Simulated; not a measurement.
Input (wB97X/def2-TZVPD):

Input:
```yaml
crystal:
  periodic: [false, false, false]
  atoms:
    - {symbol: Tl, position_ang: [-0.00000000, -0.00000000, -1.24610888]}
    - {symbol: I, position_ang: [0.00000000, 0.00000000, 1.90443055]}
basis:
  gaussian:
    orbitals: def2-TZVPD
hamiltonian:
  xc: {name: wB97X}
```

Output:

```
WARN dft: RAYON_NUM_THREADS=1 ignored (pool sized by the plan → 1); use --threads N
Functional definition: wB97X
integrals: 0.06 GiB planned
929 factors; their error is unknown
integrals: 0.09 GiB planned
235 factors; integrals over basis functions are off by at most 3.5e-5 eV
mean field: 0.50 GiB planned
mean field evaluation 1: about -12798.4636 eV, gradient 1.4e1 eV
mean field evaluation 2: about -12799.1353 eV, gradient 1.5e1 eV
mean field evaluation 4: about -12799.5792 eV, gradient 4.3e-1 eV
mean field evaluation 8: about -12799.5593 eV, gradient 6.4e-2 eV
mean field evaluation 16: about -12799.7391 eV, gradient 2.0e-4 eV
mean field -12799.73907216 eV, -470.3817349272 hartree, gradient 4.8e-5 eV, S^2 0.000000; 0 other end points of the search recorded, 0 dependent functions left out
reference -12799.73903110 eV, -470.3817334182 hartree; 23, 23 occupied and 92, 92 virtual orbitals, 929 factors
Total energy: -12799.73903110 eV, -470.3817334182 hartree
```
